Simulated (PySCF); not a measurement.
# Spinor energies of U⁹⁰⁺ (uranium, charge +90)

Start: 1s2. Calculated with PySCF 2.14 in an uncontracted even-tempered set (15 s from 41 bohr⁻², ratio 2.6; 13 p from 53 bohr⁻², ratio 2.6; 6 d from 54 bohr⁻², ratio 2.8; 3 f from 2300 bohr⁻², ratio 2.8): generalised Hartree-Fock with the X2C-1e Hamiltonian and a Gaussian nucleus; spin-orbit coupling (SO) screened by Boettger's factors.

| spinor shell | electrons | ε, screened SO (eV) | weight of nominal j (screened SO) | rms radius, screened SO (bohr) |
| --- | --- | --- | --- | --- |
| 1s1/2 | 2 | -129981.5 | 1.000 | 0.0152 |

```csv
quantity,screened SO
E (hartree),-9630.68044
M_J,0
⟨J²⟩,0.000
⟨L²⟩,0.000
⟨S²⟩,0.000
```

Breit and QED terms are absent; they matter most for the inner s and p1/2 levels.

Densities and radii are taken from the X2C orbitals without a picture-change correction, which distorts them close to the nucleus.
